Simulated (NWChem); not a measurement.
```
                   SMILES  formula  geometry optimised at
-  ----------------------  -------  ---------------------
A                 NC(N)=S   CH4N2S          PBE0/def2-SVP
B      [Cl][Sb]([Cl])[Cl]    SbCl3          PBE0/def2-SVP
C  [Ti]([NH2])([NH2])=[S]  TiN2H4S          PBE0/def2-SVP
D    [NH2][Hf]([NH2])=[S]  HfN2H4S          PBE0/def2-SVP
```

### Question
Rank by lowest singlet excitation energy, lowest first, as NWChem gives it at PBE0/def2-SVPD, TDA; def2 core potentials past Kr. Flexible species stand in one conformer each, which need not be the lowest.

### Answer
D (2.37 eV), C (2.73 eV), A (4.12 eV), B (5.48 eV)
